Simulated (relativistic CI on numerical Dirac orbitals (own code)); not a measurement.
# Calculated levels, Ra VII

Method of calculation: Dirac-Coulomb-Breit CI, separate exchange-only KLI orbitals for each configuration, model QED (radiative potential, 1s self-energy scaled to tabulated hydrogen-like ionisation energies), unscaled Slater integrals (own radial code, finite nucleus).

Configuration list (outside the closed core [Xe] 4f14): 5d¹⁰6s²6p², 5d¹⁰6s6p³, 5d¹⁰6s²6p6d, 5d¹⁰6p⁴, 5d¹⁰6s²6p5f, 5d¹⁰6s6p²6d, 5d¹⁰6s²6p6f, 5d¹⁰6s²6p7s, 5d¹⁰6s²5f6d, 5d¹⁰6s²6p6g, 5d¹⁰6s²6p7p, 5d¹⁰6s6p²6f, 5d¹⁰6s6p²5f, 5d¹⁰6s6p5f², 5d¹⁰6s²6p7d, 5d¹⁰6p³5f, 5d¹⁰6s²6p8s, 5d¹⁰6s6p²6g, 5d⁹6s²6p²5f, 5d¹⁰6s²5f7s, 5d¹⁰6s6p6d², 5d¹⁰6s6p²7s, 5d¹⁰6s²6p8p, 5d¹⁰6s²5f5g, 5d¹⁰6s²6p5g, 5d¹⁰6p³6d, 5d¹⁰6p³7s, 5d¹⁰6s²5f², 5d¹⁰6s5f²6d, 5d¹⁰6s²6d², 5d¹⁰6s6d³, 5d¹⁰6p²5f², 5d¹⁰6p5f²6d, 5d¹⁰6p5f³, 5d¹⁰6p5f²6f, 5d¹⁰6p5f²7s, 5d¹⁰6p²6d², 5d¹⁰6p6d³, 5d¹⁰6p5f6d², 5d¹⁰6p6d²6f, 5d¹⁰6p6d²7s, 5d¹⁰6s²6f², 5d¹⁰6s6d6f², 5d¹⁰6s²5g², 5d¹⁰6s5g²6d, 5d¹⁰6s6p5f6d, 5d¹⁰6s5f6d², 5d¹⁰6s5f6d6f, 5d¹⁰6s5f6d7s, 5d¹⁰6s²5f6f, 5d¹⁰6s6p5f7s, 5d¹⁰6s5f²7s, 5d¹⁰6p5f6d7s, 5d¹⁰6s5f6f7s, 5d¹⁰6s5f7s². Double excitations out of closed p, d and f shells are left out; levels of such configurations are missing from the list, as are those of other unlisted configurations, and high levels can miss mixing partners. These lack a partner that the ground configuration has and come out too high: 5d⁹6s²6p²5f, 5d¹⁰6s6p²6f, 5d¹⁰6s6p²6g, 5d¹⁰6s6p²7s, 5d¹⁰6s²6p6g.

The lowest level is 5d¹⁰6s²6p² ³P0, with 75 % of that term; Hund's rules for 5d¹⁰6s²6p² give ³P with J = 0, in agreement.

```tsv
No.	Configuration	Term	J	E (eV)	%	Next component (%)	Landé g
1	5d¹⁰6s²6p²	³P	0	0.0000	75	23 ¹S	
2	5d¹⁰6s²6p²	³P	1	6.3417	98	1 5d¹⁰6s6p²6d ³P	1.501
3	5d¹⁰6s²6p²	¹D	2	7.1952	56	41 ³P	1.209
4	5d¹⁰6s²6p²	³P	2	14.2328	56	40 ¹D	1.291
5	5d¹⁰6s²6p²	¹S	0	16.4524	74	23 ³P	
6	6s6p³(4S°)	⁵S°	2	20.7292	53	31 ³P°	1.711
7	6s6p³(2D°)	³D°	1	23.5776	48	20 ³P°	0.906
8	5d¹⁰6s²6p5f	³G	3	24.5055	68	24 ¹F	0.835
9	5d¹⁰6s²6p5f	³D	3	25.3577	42	36 ³F	1.167
10	5d¹⁰6s²6p5f	³G	4	25.6484	48	31 ³F	1.102
11	5d¹⁰6s²6p5f	³F	2	25.7567	60	19 ³D	0.830
12	6s6p³(2D°)	³D°	2	26.4305	43	32 ⁵S°	1.455
13	5d¹⁰6s²6p6d	³F°	2	27.3801	61	24 ¹D°	0.814
14	6s6p³(2D°)	³D°	3	27.9516	69	16 5d¹⁰6s²6p6d ³D°	1.299
15	5d¹⁰6s²6p6d	³D°	1	29.8808	46	14 5d¹⁰6s6p³ ³P°	1.012
16	6s6p³(2P°)	³P°	0	30.1100	90	7 5d¹⁰6s²6p6d ³P°	
17	5d¹⁰6s²6p6d	³P°	2	30.2992	25	22 5d¹⁰6s6p³ ³D°	1.134
18	5d¹⁰6s²6p6d	³F°	3	30.3197	56	21 5d¹⁰6s6p³ ³D°	1.144
19	6s6p³(2P°)	³P°	1	31.1788	36	24 ³D°	1.165
20	5d¹⁰6s²6p5f	¹F	3	31.6371	42	28 ³F	0.955
21	6s6p³(2D°)	¹D°	2	31.9631	40	17 5d¹⁰6s²6p6d ³D°	1.204
22	5d¹⁰6s²6p5f	³F	4	32.0339	58	39 ³G	1.170
23	5d¹⁰6s²6p5f	³G	5	32.3206	97	1 5d¹⁰6p³5f ³G	1.200
24	6s6p³(4S°)	³S°	1	32.5698	38	23 ¹P°	1.408
25	5d¹⁰6s²6p5f	³D	3	32.6048	54	29 ³F	1.208
26	5d¹⁰6s²6p5f	³D	2	32.7022	59	32 ³F	0.989
27	5d¹⁰6s²6p5f	³D	1	33.1823	97	1 5d¹⁰6p³5f ³D	0.498
28	5d¹⁰6s²6p5f	¹G	4	33.8432	77	11 ³G	1.028
29	5d¹⁰6s²6p5f	¹D	2	34.5151	72	19 ³D	1.013
30	5d¹⁰6s²6p7s	³P°	0	34.7850	98	1 5d¹⁰6s²6p6d ³P°
```

Energies count from the lowest computed level; ° marks odd parity. Percentages are summed over parent terms; the parents shown are those of the largest component, closed shells are left out there.

The mean weight of the leading LS term, summed over parents, in these 30 levels is 61 %, and that of the leading jj configuration (from the same eigenvectors) 83 %, so jj coupling describes them better and the LS labels are nominal.

At this charge configurations can still be misplaced by up to about 7 % of their energy. Levels and lines within the n = 5 or 6 shells can be off by up to 10 % or somewhat more, and those that change n by about 2 %, since core polarisation is missing. Levels that differ in their count of f electrons can be misplaced by several ten thousand cm⁻¹, since the correlation energy of f electrons is missing or only estimated; rates across such gaps can be off by orders of magnitude.

LS names give the leading component of a level, which can be under half, so a name can repeat, a term be missing and a line seem to break the LS rules.

Cost: the run behind this took 19 s of wall time on one thread of AMD EPYC 7R43 (Zen 3). The host was shared with other jobs, which can slow a run.
